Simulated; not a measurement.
Reaction (ligand exchange at a B–N bond): `BN1[SiH2]C1F` + `COC(O)S` → `BSC(O)OC` + `FC1N[SiH2]1`

Program: an electronic-structure code. Geometries: PBE0-D4/def2-TZVP. ΔE: electronic, gas phase. CBS: MP2 limit from def2 TZ/QZ plus the TZ coupled-cluster correction, frozen cores. DFT in def2-TZVPP. Each species was taken in one conformer, which may not be the lowest.

| level | ΔE (kcal/mol) |
| --- | --- |
| PBE-D4 | 2.4 |
| PBE0-D4 | 3.7 |
| ωB97M-V | 5.8 |
| B2PLYP | 6.0 |
| PBE0 | 3.9 |
| CCSD/def2-TZVPP | 6.9 |
| HF/def2-QZVPP | 10.0 |
| SCS-MP2/def2-QZVPP | 6.5 |

Question: What does CCSD(T)/CBS give? (Best estimate.)

Answer: Computed: +5.3 kcal/mol. The listed levels differ from it by -2.9, -1.6, 0.5, 0.7, -1.4, 1.6, 4.7, 1.2 kcal/mol.

Largest T1 diagnostic among the species: 0.014.

In def2-TZVPP, CCSD(T) changes the Hartree–Fock value by −4.0 kcal/mol (the triples alone add −1.0 kcal/mol) and MP2 changes it by −4.4 kcal/mol. From PBE to PBE0 (25 % exact exchange), in def2-TZVPP and without D4, ΔE moves by +1.2 kcal/mol.

CCSD(T)/CBS has its own doubt, a few kJ/mol and more with outer-core shells, so smaller differences from it don't rank the levels.

Wall-clock time of a run on species here: PBE0-D4/def2-TZVP vibrational analysis, 98 s. It ran on 2 threads of Arm Neoverse V1. Shared host; development build.
